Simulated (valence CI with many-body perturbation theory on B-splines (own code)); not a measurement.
**Sg LXXVI: one-electron terms**

Calculated by configuration interaction combined with many-body perturbation theory (CI+MBPT): three valence electrons over a frozen Dirac-Fock core [Ar] 3d10, radial functions for each j: 11 s, 11 p, 10 d, 8 f, 5 g, 2 h, with the one-electron correlation potential Σ1, the two-electron term Σ2, the three-electron term Σ3, Breit, model QED; selected CI, second order for the rest, scaled by the run's own slope (own B-spline code, finite nucleus).

No measured spectrum was set against this ion. As an estimate, large intervals hold to a few tenths of a per cent, small ones and those within an open d or f shell to about a per cent.

These are the spectroscopic orbitals of the CI (the correlating ones are not listed), shaped by the core and the other valence electrons. h is the expectation value of the core's Dirac-Fock operator, without the valence repulsion; Σ1 is computed up to l = 3 at one energy for each symmetry, that of its lowest orbital but kept below the first core excitation, so for empty shells it is not the orbital's own correlation shift; Breit and QED include the response of the core, and the two lowest orbitals of each symmetry also the frequency dependence of Breit exchange, which makes a step in that column.

```
Orbital  h (hartree)  Σ1 (cm⁻¹)  Breit (cm⁻¹)  QED (cm⁻¹)  ⟨r⟩ (bohr)
  4s1/2      -255.95     -19023         71996       53014      0.2301
  5s1/2      -153.86      -6950         32239       24706      0.3836
  6s1/2      -102.62      -3402         16869       13343      0.5772
  7s1/2      -73.284      -1948         10059        8028      0.8099
  8s1/2      -54.935      -1226          6482        5201       1.082
  9s1/2      -42.701       -825          4421        3561       1.394
  4p1/2      -248.95     -21248        112369       11050      0.2243
  5p1/2      -150.43      -7807         50912        5156      0.3806
  6p1/2      -100.71      -3871         26631        2819      0.5762
  7p1/2      -72.115      -2231         15995        1706      0.8112
  8p1/2       -54.17      -1411         10355        1110       1.085
  9p1/2      -42.174       -951          7087         762       1.399
  4p3/2      -222.62     -15033         50444       11653      0.2528
  5p3/2      -137.86      -6193         23789        5623      0.4169
  6p3/2      -93.744      -3226         15345        3144      0.6203
  7p3/2      -67.859      -1911          9384        1933      0.8631
  8p3/2      -51.382      -1230          6155        1272       1.145
  9p3/2      -40.249       -840          4255         881       1.467
  4d3/2      -212.84     -18751         46687       -1157      0.2387
  5d3/2      -133.11      -7435         22318        -442      0.4065
  6d3/2       -91.09      -3827         12404        -216      0.6134
  7d3/2      -66.227      -2255          7608        -122      0.8596
  8d3/2      -50.308      -1449          5002       -75.4       1.145
  4d5/2      -207.84     -16531         30285        1055      0.2458
  5d5/2      -130.63      -6526         13848         619      0.4152
  6d5/2      -89.684      -3360          7773         379      0.6238
  7d5/2      -65.354      -1983          4719         245      0.8718
  8d5/2      -49.728      -1275          3084         167       1.159
  4f5/2      -197.91     -17394         22512       -1622      0.2175
  5f5/2      -126.15      -5789          9527        -772      0.3911
  6f5/2      -87.237      -2923          4967        -431      0.6030
  7f5/2      -63.863      -1729          2964        -265      0.8543
  4f7/2      -196.29     -15707         11218        -495      0.2207
  5f7/2      -125.27      -5277          4842        -199      0.3948
  6f7/2      -86.716      -2693          2624        -103      0.6075
  7f7/2      -63.533      -1604          1590       -60.5      0.8594
  5g7/2      -122.78                     1429        -238      0.3532
  6g7/2      -85.332                     1125        -159      0.5674
  7g7/2      -62.682                      768        -106      0.8212
  5g9/2      -122.37                      318        35.0      0.3552
  6g9/2      -85.094                      253         2.4      0.5696
  7g9/2      -62.531                      166        -4.0      0.8237
  6h9/2       -84.81                                           0.5086
 6h11/2      -84.657                                           0.5101
```

Among the shells of the start configuration 4s2 4p1, Σ1 is largest in size for 4p1/2, where it is 0.039 % of h.

Lowest root of each symmetry, sizes in configuration state functions:

| J | Parity | Roots | Reference | Variational | Second order | Change by selected CI (cm⁻¹) | Change by second order (cm⁻¹) |
| --- | --- | --- | --- | --- | --- | --- | --- |
| 1/2 | even | 14 | 82 | 10383 | 9939 | -5828 | 0 |
| 3/2 | even | 21 | 136 | 17364 | 13755 | -4203 | 0 |
| 5/2 | even | 22 | 150 | 21357 | 11010 | -4875 | 0 |
| 7/2 | even | 17 | 122 | 20603 | 12720 | -5742 | -2 |
| 9/2 | even | 9 | 84 | 15448 | 14087 | -6180 | -3 |
| 11/2 | even | 2 | 40 | 7484 | 15771 | -4132 | -4 |
| 1/2 | odd | 18 | 76 | 11968 | 10585 | -6085 | 0 |
| 3/2 | odd | 27 | 129 | 21328 | 20242 | -5414 | 0 |
| 5/2 | odd | 27 | 139 | 23657 | 13170 | -5214 | 0 |
| 7/2 | odd | 22 | 116 | 23039 | 15106 | -5214 | -1 |
| 9/2 | odd | 14 | 72 | 19155 | 15084 | -3258 | -1 |
| 11/2 | odd | 6 | 38 | 12190 | 15156 | -5846 | -2 |
| 13/2 | odd | 2 | 13 | 5956 | 13555 | -5306 | -3 |

Cost: the calculation behind this took 2.1 min of wall time on one thread of Intel Xeon Platinum 8259CL (Skylake/Cascade Lake). The host was shared with other jobs.
